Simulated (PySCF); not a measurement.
A mixed set of molecules.

All values: B3LYP/def2-SVPD (PySCF) at GFN2-xTB geometries, gas phase, one conformer each. Core orbitals are frozen in the response; Δα² is half the sum of the squared differences of the principal polarisabilities.

(1) Rank by HOMO energy, lowest first.
A. `CN(C)[SiH2]S`
B. `O=C(Cl)[C@@H]1C[C@H]1C(=O)Cl`
C. `CN(C)[SiH2]P[SiH3]`
D. `C=C(C(=O)O)C(Cl)(Cl)Cl`
E. `C[C@@H]1CS[C@H](F)C1`

(2) Rank by dipole moment, highest first.
A. `[CH3:1][C@@H:2]1[CH2:3][S:4][C@H:5]([F:6])[CH2:7]1` with C1–C2–C3–S4 -83°, C2–C3–S4–C5 -18°, C3–S4–C5–F6 112°, S4–C5–C7–C2 33°
B. `[CH3:1][S:2][SiH2:3][PH:4][SiH2:5][PH2:6]` with C1–S2–Si3–P4 21°, S2–Si3–P4–Si5 -170°, Si3–P4–Si5–P6 -53°, P4–Si5–P6–H -61° and -155°
C. `[CH2:1]=[C:2]([C:3](=[O:4])[OH:5])[C:6]([Cl:7])([Cl:8])[Cl:9]` with C1–C2–C3–O4 180°, C2–C3–O5–H 180°
D. `[O:1]=[C:2]([Cl:3])[C@@H:4]1[CH2:5][C@H:6]1[C:7](=[O:8])[Cl:9]` with O1–C2–C4–C5 34°, C5–C6–C7–O8 -147°
E. `[CH3:1][N:2]([CH3:3])[SiH2:4][SH:5]` with C1–N2–Si4–S5 -172°, N2–Si4–S5–H 166°
F. `[CH3:1][N:2]([CH3:3])[SiH2:4][PH:5][SiH3:6]` with C1–N2–Si4–P5 -20°, N2–Si4–P5–Si6 92°

(3) Rank by polarisability anisotropy Δα, lowest first.
A. `[CH3:1][S:2][SiH2:3][PH:4][SiH2:5][PH2:6]` with C1–S2–Si3–P4 21°, S2–Si3–P4–Si5 -170°, Si3–P4–Si5–P6 -53°, P4–Si5–P6–H -61° and -155°
B. `[O:1]=[C:2]([Cl:3])[C@@H:4]1[CH2:5][C@H:6]1[C:7](=[O:8])[Cl:9]` with O1–C2–C4–C5 34°, C5–C6–C7–O8 -147°
C. `[CH3:1][N:2]([CH3:3])[SiH2:4][SH:5]` with C1–N2–Si4–S5 -172°, N2–Si4–S5–H 166°
D. `[CH3:1][C@@H:2]1[CH2:3][S:4][C@H:5]([F:6])[CH2:7]1` with C1–C2–C3–S4 -83°, C2–C3–S4–C5 -18°, C3–S4–C5–F6 112°, S4–C5–C7–C2 33°
E. `[CH3:1][N:2]([CH3:3])[SiH2:4][PH:5][SiH3:6]` with C1–N2–Si4–P5 -20°, N2–Si4–P5–Si6 92°

Answers

(1) B (-8.66 eV), D (-8.16 eV), E (-6.51 eV), A (-6.35 eV), C (-6.18 eV).

(2) C (3.36 D), A (2.77 D), D (2.35 D), B (1.99 D), E (1.55 D), F (1.04 D).

(3) D (1.61 Å³), C (3.46 Å³), B (4.43 Å³), E (4.87 Å³), A (9.48 Å³).

All values together:

```
                      SMILES     formula  μ (D)  HOMO (eV)  LUMO (eV)  α (Å³)  Δα (Å³)  electrons  α per electron (Å³)
            CS[SiH2]P[SiH2]P  CH10P2SSi2   1.99      -6.57      -0.65   21.58     9.48         90                0.240
        C[C@@H]1CS[C@H](F)C1      C5H9FS   2.77      -6.51       0.13   11.57     1.61         64                0.181
      C=C(C(=O)O)C(Cl)(Cl)Cl   C4H3Cl3O2   3.36      -8.16      -2.37   14.31     3.30         94                0.152
                CN(C)[SiH2]S    C2H9NSSi   1.55      -6.35      -0.04   12.18     3.46         58                0.210
          CN(C)[SiH2]P[SiH3]  C2H12NPSi2   1.04      -6.18      -0.24   17.35     4.87         74                0.234
O=C(Cl)[C@@H]1C[C@H]1C(=O)Cl   C5H4Cl2O2   2.35      -8.66      -2.39   13.73     4.43         84                0.163
```

Conformers: `[CH3:1][S:2][SiH2:3][PH:4][SiH2:5][PH2:6]` with C1–S2–Si3–P4 21°, S2–Si3–P4–Si5 -170°, Si3–P4–Si5–P6 -53°, P4–Si5–P6–H -61° and -155°; `[CH3:1][C@@H:2]1[CH2:3][S:4][C@H:5]([F:6])[CH2:7]1` with C1–C2–C3–S4 -83°, C2–C3–S4–C5 -18°, C3–S4–C5–F6 112°, S4–C5–C7–C2 33°; `[CH2:1]=[C:2]([C:3](=[O:4])[OH:5])[C:6]([Cl:7])([Cl:8])[Cl:9]` with C1–C2–C3–O4 180°, C2–C3–O5–H 180°; `[CH3:1][N:2]([CH3:3])[SiH2:4][SH:5]` with C1–N2–Si4–S5 -172°, N2–Si4–S5–H 166°; `[CH3:1][N:2]([CH3:3])[SiH2:4][PH:5][SiH3:6]` with C1–N2–Si4–P5 -20°, N2–Si4–P5–Si6 92°; `[O:1]=[C:2]([Cl:3])[C@@H:4]1[CH2:5][C@H:6]1[C:7](=[O:8])[Cl:9]` with O1–C2–C4–C5 34°, C5–C6–C7–O8 -147°.

Task: How closely does the mean polarisability follow the number of electrons in this set?

Result: The correlation coefficient is 0.57; α per electron runs from 0.152 to 0.240 Å³.

Timing: 6 timed runs behind this (TDDFT B3LYP/def2-SVPD; inputs of 12 to 18 atoms) needed 43 to 90 s of wall time each (median 63 s), on one thread of various Arm Neoverse and Intel Xeon processors (where recorded). Some hosts were shared with other jobs, which can slow a run.
